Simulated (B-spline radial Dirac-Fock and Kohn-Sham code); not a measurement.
Compton profile of Th⁴⁶⁺

System: the Th⁴⁶⁺ ion, [Kr] 4d8.

Model: the impulse approximation on configuration-average Dirac-Fock orbitals. Program: a radial B-spline solver. pz is in atomic units of momentum; subshell profiles are per electron, for a selection of subshells; open shells are spread over both j values by their weights.

```
 pz   J total  J 1s1/2   J 4p1/2   J 4p3/2   J 4d5/2
  0     1.813  0.00769    0.0673    0.0720    0.0536
0.5     1.809  0.00769    0.0673    0.0720    0.0536
0.6     1.807  0.00769    0.0673    0.0720    0.0536
0.8     1.802  0.00769    0.0673    0.0720    0.0536
  1     1.797  0.00769    0.0672    0.0719    0.0536
1.2     1.790  0.00769    0.0672    0.0718    0.0536
1.4     1.781  0.00769    0.0671    0.0716    0.0536
1.6     1.771  0.00768    0.0669    0.0714    0.0536
1.8     1.760  0.00768    0.0666    0.0710    0.0536
  2     1.748  0.00768    0.0663    0.0706    0.0536
2.5     1.710  0.00768    0.0650    0.0688    0.0535
  3     1.664  0.00767    0.0629    0.0660    0.0532
  4     1.548  0.00765    0.0561    0.0571    0.0518
  5     1.405  0.00763    0.0463    0.0450    0.0486
  7     1.095  0.00758    0.0248    0.0214    0.0360
 10    0.7299  0.00747   0.00780   0.00745    0.0144
 15    0.4337  0.00721   0.00566   0.00586   0.00321
 20    0.2750  0.00687   0.00287   0.00212   0.00292
 30    0.1173  0.00601  0.000400  0.000486   0.00112
 40   0.05682  0.00506  0.000345  0.000408  0.000278
 60   0.01864  0.00330  0.000155  0.000114  2.00e-05
100  0.004330  0.00126  1.96e-05  7.85e-06    < 1e-6
```

J(0) = 1.813. The 4p3/2 subshell gives the largest part, 16 %.

Mean momentum ⟨p⟩ by subshell (a.u.): 1s1/2 107, 2s1/2 38.0, 2p1/2 49.4, 2p3/2 40.3, 3s1/2 19.1, 3p1/2 22.7, 3p3/2 20.1, 3d3/2 24.0, 3d5/2 23.2, 4s1/2 11.3, 4p1/2 12.7, 4p3/2 11.7, 4d3/2 13.2, 4d5/2 12.9.

Values without a named source are computed, but for edge energies of neutral atoms, which are taken from tables.
